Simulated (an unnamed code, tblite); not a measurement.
Removing and adding an electron: trans-Mn(OH)2(acac)2 (C10H16MnO6). Charge 0, multiplicity 4. Geometry: PBE-D4/def2-SVP. The unnamed code, gas phase; energy differences of separate SCF runs; the oxidised species was run as a triplet alone; the reduced species was run as a quintet alone.

```xyz
33

Mn    0.418   -0.019   -0.276
O     1.993   -0.018   -1.207
H     2.736   -0.069   -0.572
O    -1.178   -0.040    0.649
H    -1.488    0.879    0.768
O    -0.062   -1.746   -0.982
C    -1.016   -1.955   -1.807
C    -1.387   -3.406   -1.989
C    -1.686   -0.951   -2.542
C    -1.324    0.410   -2.502
C    -1.981    1.402   -3.431
O    -0.428    0.912   -1.734
H    -2.139   -3.556   -2.784
H    -0.475   -3.993   -2.221
H    -1.784   -3.797   -1.030
H    -2.470   -1.259   -3.245
H    -2.748    0.936   -4.075
H    -1.205    1.875   -4.068
H    -2.441    2.215   -2.834
O     0.812    1.714    0.526
C     1.022    1.915    1.775
C     1.053    3.367    2.186
C     1.245    0.899    2.729
C     1.407   -0.460    2.385
C     1.758   -1.478    3.440
O     1.301   -0.929    1.197
H     1.240    3.499    3.267
H     1.841    3.893    1.609
H     0.091    3.848    1.915
H     1.401    1.193    3.775
H     2.038   -1.016    4.405
H     2.580   -2.127    3.077
H     0.877   -2.138    3.598
```

The xTB rows come from tblite. Single mean-field runs in def2-TZVP are fitted with def2-universal-jkfit.

```json
{"level": "PBE-D4/def2-TZVP", "−HOMO (eV)": "5.06", "vertical IE (eV)": "–", "−LUMO (eV)": "3.25", "vertical EA (eV)": "0.96", "HOMO–LUMO gap (eV)": "1.81", "IE − EA (eV)": "–", "remarks": "HOMO above zero (-1 quintet)"}
{"level": "r2SCAN-D4/def2-TZVP", "−HOMO (eV)": "5.60", "vertical IE (eV)": "–", "−LUMO (eV)": "3.42", "vertical EA (eV)": "1.18", "HOMO–LUMO gap (eV)": "2.18", "IE − EA (eV)": "–", "remarks": "HOMO above zero (-1 quintet)"}
{"level": "PBE0-D4/def2-TZVP", "−HOMO (eV)": "6.73", "vertical IE (eV)": "–", "−LUMO (eV)": "2.84", "vertical EA (eV)": "1.79", "HOMO–LUMO gap (eV)": "3.88", "IE − EA (eV)": "–", "remarks": "–"}
```

Question: Estimate the rows for GFN1-xTB, GFN2-xTB.

Answer: 
```json
{"level": "GFN1-xTB", "−HOMO (eV)": "–", "vertical IE (eV)": "13.15", "−LUMO (eV)": "–", "vertical EA (eV)": "6.52", "HOMO–LUMO gap (eV)": "–", "IE − EA (eV)": "6.63"}
{"level": "GFN2-xTB", "−HOMO (eV)": "–", "vertical IE (eV)": "11.33", "−LUMO (eV)": "–", "vertical EA (eV)": "5.22", "HOMO–LUMO gap (eV)": "–", "IE − EA (eV)": "6.11"}
```

Run but left out: PBE-D4/def2-TZVP, r2SCAN-D4/def2-TZVP, PBE0-D4/def2-TZVP (charge +1 triplet: ⟨S²⟩ 2.38 to 2.99, where a pure state has 2.00).   A HOMO above zero means that the electron is unbound at that level or that self-interaction error raises the level; the energy of removing that electron tells which. HOMO and LUMO are the levels of the spin that leaves or enters (xTB has no such levels and no spin-polarisation term). Other spin states of the ions may lie lower, which would lower the ionisation energy or raise the affinity. Raw xTB energy differences between charge states are shifted by several eV; the methods need an empirical correction for them. Sets without diffuse functions give affinities that are too small.

Wall time of the runs with 33 atoms in the input: PBE-D4/def2-TZVP single point in the unnamed code (2 runs), 12 to 13 s each on 8 threads; r2SCAN-D4/def2-TZVP single point in the unnamed code (2 runs), 19 to 20 s each on 8 threads; PBE0-D4/def2-TZVP single point in the unnamed code (2 runs), 37 to 38 s each on 8 threads. They ran on Intel Xeon 6975P-C. Each time covers all that its run computed. The hosts were shared, so the times are rough. The unnamed code was a development build.
